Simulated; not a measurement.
Reactions of CH$_{5}$FGeO$_{2}$, SMILES `[CH3][Ge]([OH])([OH])[F]`.

Program: an electronic-structure code. Geometries: PBE0-D4/def2-TZVP. ΔE: electronic, gas phase. CCSD(T)/CBS adds triple-zeta CCSD(T) − MP2 to the extrapolated MP2 energy (def2 sets, frozen cores). This one scheme is used for every species. Double bonds are as drawn, so ΔE can hold a change between cis and trans. Functionals use def2-TZVPP. B3LYP here is the variant with VWN-RPA as its local correlation; programs differ in this. def2 core potentials past Kr. For Ga, Ge, I outer-core shells are correlated without core-valence functions, which leaves a few kJ/mol of doubt a bond. Scalar relativity is left out up to krypton. Each species was taken in one conformer, which may not be the lowest.

| reaction | B3LYP-D4 (kcal/mol) | CCSD(T)/CBS(def2) (kcal/mol) |
| --- | --- | --- |
| `[CH3][Ge]([OH])([OH])[F]` + `B/C=C(\F)Cl` → `[CH3][Ge]([OH])([F])[Cl]` + `B/C=C(/O)F` | -17.8 | -15.5 |
| `[CH3][Ge]([OH])([OH])[F]` + H–F → `[CH3][Ge]([OH])([F])[F]` + H₂O | -7.8 | -6.7 |
| `[CH3][Ge]([OH])([OH])[F]` → `OF` + `[CH3][Ge][OH]` | 149.0 | 158.0 |
| `[CH3][Ge]([OH])([OH])[F]` → `OC(F)[O][GeH3]` | 65.5 | 70.4 |
| `[CH3][Ge]([OH])([OH])[F]` → CH₃OH + `[OH][Ge][F]` | 37.6 | 44.9 |
| `[CH3][Ge]([OH])([OH])[F]` + `C[O][Ga]([OH])[OH]` → `C[O][Ga]([OH])[O]C` + `[OH][GeH]([OH])[F]` | 25.0 | 27.7 |
| `[CH3][Ge]([OH])([OH])[F]` + `[GeH3][I]` → `[CH3][Ge]([OH])([OH])[GeH3]` + `FI` | 69.2 | 72.5 |
| `[CH3][Ge]([OH])([OH])[F]` + H₂ → `[OH][GeH]([OH])[F]` + CH₄ | -5.1 | -3.6 |
| `[CH3][Ge]([OH])([OH])[F]` + H₂O → `[CH3][Ge]([OH])([OH])[OH]` + H–F | 9.0 | 7.8 |
| `[CH3][Ge]([OH])([OH])[F]` + SiH₄ → `[CH3][Ge]([OH])([OH])[SiH3]` + H–F | 18.8 | 17.7 |

Largest T1 diagnostic: 0.015, for `[OH][Ge][F]`.

Wall times of runs on species here (2 to 13 atoms): PBE0-D4/def2-TZVPP single point (23 runs), 0.05 to 13 s each on 2 to 4 threads, plus one NVIDIA H100 GPU for 3 of the runs; PBE0-D4/def2-TZVP vibrational analysis (18 runs), 0.15 s to 5.3 min each on 2 to 4 threads, plus one NVIDIA H100 GPU for one of the runs. They ran on various AMD EPYC, Arm Neoverse and Intel Xeon processors (where recorded). Some hosts and some GPUs were shared, and the program was a development build.
